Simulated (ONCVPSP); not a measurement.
## How hard is this francium ONCV potential?

```
Element                 : francium (Fr)
Generator               : ONCVPSP 4.0.1
Type                    : optimised norm-conserving Vanderbilt (ONCV)
Functional              : LDA (Perdew-Zunger)
Relativity              : fully relativistic
Frozen core             : [Xe] 4f14 5d10
Valence charge          : 9
Reference configuration : 6s2 6p6 7s1
Partial waves           : 6s+7s: rc 2.30 bohr, ncon 3, nbas 6, qcut 4.2 1/bohr, 2 projectors; 6p: rc 2.60 bohr, ncon 4, nbas 8, qcut 6 1/bohr, 2 projectors, debl 3.8 Ha; d scattering state at 0.04 Ha: rc 2.30 bohr, ncon 4, nbas 8, qcut 4.7 1/bohr, local
Local potential         : the d channel
Core correction         : Teter function, fcfact 2.75, rcfact 1.5
```

Open shells are filled in proportion to 2j + 1.

Task: For each optimised wave give the share of its norm inside rc, the residual kinetic energy above qcut (Ha) and the cutoffs (Ha) for errors of 10, 1, 0.1 and 0.01 mHa per electron.

Result:

| wave | norm inside rc | residual KE | 10 mHa | 1 mHa | 0.1 mHa | 0.01 mHa |
| --- | --- | --- | --- | --- | --- | --- |
| 6s | 0.836 | 9.5e-05 | 5.3 | 7.1 | 9.6 | 25.8 |
| 7s | 0.037 | 2.8e-05 | 3.2 | 6.2 | 7.9 | 11.6 |
| 6p j=3/2 | 0.667 | 1.1e-08 | 6.5 | 9.6 | 12.0 | 13.8 |
| p projector 2 j=3/2 | 0.168 | 5.9e-06 | 10.3 | 13.7 | 15.9 | 17.6 |
| 6p j=1/2 | 0.801 | 2.3e-08 | 6.4 | 9.9 | 12.4 | 14.2 |
| p projector 2 j=1/2 | 0.185 | 1.0e-05 | 10.2 | 13.8 | 16.1 | 18.1 |
| d projector 1 j=5/2 | 0.103 | 1.3e-04 | 1.8 | 4.1 | 12.3 | 42.5 |
| d projector 1 j=3/2 | 0.120 | 6.2e-05 | 1.9 | 3.0 | 9.6 | 40.3 |

The occupied waves need 9.9 Ha and 12 Ha for 1 and 0.1 mHa.

Run time: the ONCVPSP run behind this needed 4.5 s of wall time on one thread (processor not recorded).
